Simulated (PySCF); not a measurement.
## A series of derivatives of FC(F)C1(F)C[SiH2]1

Parent skeleton `[F:1][CH:2]([F:3])[C:4]1([F:5])[CH2:6][SiH2:7]1`; one hydrogen on atom 6 is replaced by X. Hydrogens on one atom are averaged.

All values are calculated (PySCF 2.14): coordinates at the GFN2-xTB level, GIAO PBE0/pcSseg-1 shieldings. Non-relativistic, in vacuum, averaged over atoms made equivalent by symmetry, fast rotation or ring inversion, a single conformation.

Shifts are taken against calculated references (same method and geometry level): 19F vs CFCl3; 13C, 29Si, 1H vs TMS.

(1) Order these by the shift of C4, most shielded first.
A. X = NHCH3
B. X = N(SiH3)2
C. X = CH2NH2
D. X = NHSiH3
E. X = OC2H5

(2) Order these by the shift of Si7, most shielded first.
A. X = OC2H5
B. X = SSiH3
C. X = CH2SiH3
D. X = CH2NH2
E. X = Cl
F. X = CH=NMe

(3) Order these by the shift of F3, most shielded first.
A. X = Cl
B. X = CH2SiH3
C. X = OC2H5
D. X = NHSiH3
E. X = SSiH3
F. X = NHCH3

Results:

(1) D (86.1 ppm), E (90.3 ppm), A (92.0 ppm), C (94.8 ppm), B (97.1 ppm).

(2) D (-137.5 ppm), A (-133.8 ppm), B (-131.5 ppm), C (-127.8 ppm), F (-123.4 ppm), E (-119.8 ppm).

(3) C (-150.9 ppm), F (-149.2 ppm), E (-146.1 ppm), D (-140.8 ppm), A (-139.1 ppm), B (-131.9 ppm).

Unscaled 19F shifts against computed CFCl3 carry errors that often reach 10 to 50 ppm.

Cost: 9 timed runs behind this (PBE0/pcSseg-1 NMR shielding; inputs of 12 to 20 atoms) took 52 s to 2.2 min of wall time each (median 79 s), on one thread of Arm Neoverse N1. The hosts were shared with other jobs, which can slow a run.
